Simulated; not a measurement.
Reactions of H7NOSiSn, SMILES `N[SiH2][O][SnH3]`.

Calculated with an electronic-structure code (gas phase, PBE0-D4/def2-TZVP geometries, no zero-point term in ΔE). CBS: MP2 limit from def2 TZ/QZ plus the TZ coupled-cluster correction, frozen cores. This one scheme is used for every species. Elements past krypton have def2 core potentials. For In, Sn outer-core shells are correlated without core-valence functions, which leaves a few kJ/mol of doubt a bond. Each species was taken in one conformer, which may not be the lowest. Close contacts that the SMILES don't draw, and that count in the energies: In···N 2.39 Å in `N[SiH2][NH][InH2]`.

```json
{"reaction": "`N[SiH2][O][SnH3]` + `F[SiH2][SiH3]` → `N[SiH2][SiH](F)[SiH3]` + `[OH][SnH3]`", "CCSD/CBS(def2) (kJ/mol)": "144", "CCSD(T)/CBS(def2) (kJ/mol)": "142"}
{"reaction": "`N[SiH2][O][SnH3]` + NH₃ → `N[SiH2]N` + `[OH][SnH3]`", "CCSD/CBS(def2) (kJ/mol)": "70", "CCSD(T)/CBS(def2) (kJ/mol)": "71"}
{"reaction": "`N[SiH2][O][SnH3]` + CH₃NH₂ → `CN[SiH2]N` + `[OH][SnH3]`", "CCSD/CBS(def2) (kJ/mol)": "69", "CCSD(T)/CBS(def2) (kJ/mol)": "69"}
{"reaction": "`N[SiH2][O][SnH3]` + `[NH2][InH2]` → `N[SiH2][NH][InH2]` + `[OH][SnH3]`", "CCSD/CBS(def2) (kJ/mol)": "33", "CCSD(T)/CBS(def2) (kJ/mol)": "30"}
```

Largest T1 diagnostic: 0.016, for `[NH2][InH2]`.

Wall times of runs on species here (4 to 13 atoms): PBE0-D4/def2-TZVP relaxation (10 runs), 2.4 s to 2.5 min each; PBE0-D4/def2-TZVP vibrational analysis (8 runs), 7.5 s to 4.5 min each. They ran on 2 to 4 threads of various AMD EPYC and Arm Neoverse processors (where recorded). Some hosts were shared with other jobs. The program was a development build.
